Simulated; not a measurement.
Values are calculated unless marked as measured or tabulated.
Question: All-electron atom: Mt in [Rn] 5f14 6d7.25 7s1.75 (fractional occupations, a model configuration). Level of theory: Dirac Kohn-Sham, PBE, spin-unpolarised, spherical densities, point nucleus; open shells fill j = l - 1/2 first (a radial shooting solver on a logarithmic mesh with Libxc functionals). Some entries of the table are withheld. Estimate them.

| orbital | occ. | eigenvalue (hartree) | <r> (bohr) | <1/r> (bohr^-1) |
|---|---|---|---|---|
| 1s1/2 | 2 | -6575.748 | 0.01026 | 178.2 |
| 2s1/2 | 2 | -1318.369 | (1) | 47.15 |
| 2p1/2 | 2 | -1275.797 | 0.03314 | 46.77 |
| 2p3/2 | 4 | -932.6523 | 0.04605 | 27.82 |
| 3s1/2 | 2 | -350.0187 | 0.1116 | 16.53 |
| 3p1/2 | 2 | -331.1491 | 0.1037 | 16.35 |
| 3p3/2 | 4 | -248.6576 | 0.1268 | 11.29 |
| 3d3/2 | 4 | -221.8079 | 0.1082 | 11.20 |
| 3d5/2 | 6 | -207.3077 | 0.1145 | 10.41 |
| 4s1/2 | 2 | -98.15421 | 0.2399 | 7.020 |
| 4p1/2 | 2 | -89.35123 | 0.2362 | 6.874 |
| 4p3/2 | 4 | -66.11483 | 0.2786 | 5.157 |
| 4d3/2 | 4 | -53.17103 | 0.2704 | 4.989 |
| 4d5/2 | 6 | -49.33167 | 0.2818 | 4.710 |
| 4f5/2 | 6 | -32.31440 | 0.2616 | 4.491 |
| 4f7/2 | 8 | -31.19838 | 0.2669 | 4.387 |
| 5s1/2 | 2 | -24.54667 | (2) | 3.220 |
| 5p1/2 | 2 | -20.75446 | (3) | (4) |
| 5p3/2 | 4 | -14.26640 | (5) | (6) |
| 5d3/2 | 4 | -8.95670 | 0.6110 | (7) |
| 5d5/2 | 6 | -8.02973 | 0.6373 | (8) |
| 6s1/2 | 2 | -4.09003 | 0.9992 | 1.397 |
| 6p1/2 | 2 | -2.81048 | (9) | 1.272 |
| 5f5/2 | 6 | -1.87494 | 0.7685 | 1.699 |
| 5f7/2 | 8 | -1.69470 | 0.7882 | 1.654 |
| 6p3/2 | 4 | -1.57914 | (10) | 0.9817 |
| 7s1/2 | 1.75 | -0.29347 | 2.704 | 0.4731 |
| 6d3/2 | 4 | -0.24982 | 1.910 | 0.6839 |
| 6d5/2 | 3.25 | -0.17099 | 2.106 | 0.6214 |
| 7p1/2 | 0 | -0.08747 | 3.708 | 0.3449 |

Answer: 
(1) 2s1/2 <r> (bohr): 0.04220
(2) 5s1/2 <r> (bohr): 0.4778
(3) 5p1/2 <r> (bohr): 0.4882
(4) 5p1/2 <1/r> (bohr^-1): 3.093
(5) 5p3/2 <r> (bohr): 0.5732
(6) 5p3/2 <1/r> (bohr^-1): 2.428
(7) 5d3/2 <1/r> (bohr^-1): 2.220
(8) 5d5/2 <1/r> (bohr^-1): 2.105
(9) 6p1/2 <r> (bohr): 1.081
(10) 6p3/2 <r> (bohr): 1.332

Run time: the calculation behind this took 0.27 s (wall time) on one thread (processor not recorded).
